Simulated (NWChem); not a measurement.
Molecule: CH3BO; SMILES of its parts B.[C-]#[O+]

```xyz
6

B      0.0000     0.0000    -1.3357
H      0.8386     0.8386    -1.6601
H      0.3070    -1.1456    -1.6601
H     -1.1456     0.3070    -1.6601
O      0.0000     0.0000     1.3251
C      0.0000     0.0000     0.1764
```
Atoms are numbered in this order, from 1.

Results from NWChem. Pople sets run with spherical d functions. Medium grid unless said otherwise, to which SCAN and Minnesota functionals are sensitive. All runs use the structure optimised with PBE-D3(BJ)/def2-SVP. Level r2SCAN/6-31G*: energy and gradient; each run changes one setting, and changes count from the defaults (medium grid, exact Coulomb integrals, symmetry on).

Task: Which setting moves the energy most, and by about how much (symmetry off; extra-fine grid; defaults; Coulomb fitting, Weigend set; coarse grid)?

Result: coarse grid, by about 300 μHa.
| setting | size of the energy change (μHa) | largest change of a gradient component (μHa/bohr) |
|---|---|---|
| defaults | < 10 | < 30 |
| coarse grid | 300 | 600 |
| extra-fine grid | 60 | 300 |
| symmetry off | < 10 | other frame |
| Coulomb fitting, Weigend set | 50 | 70 |
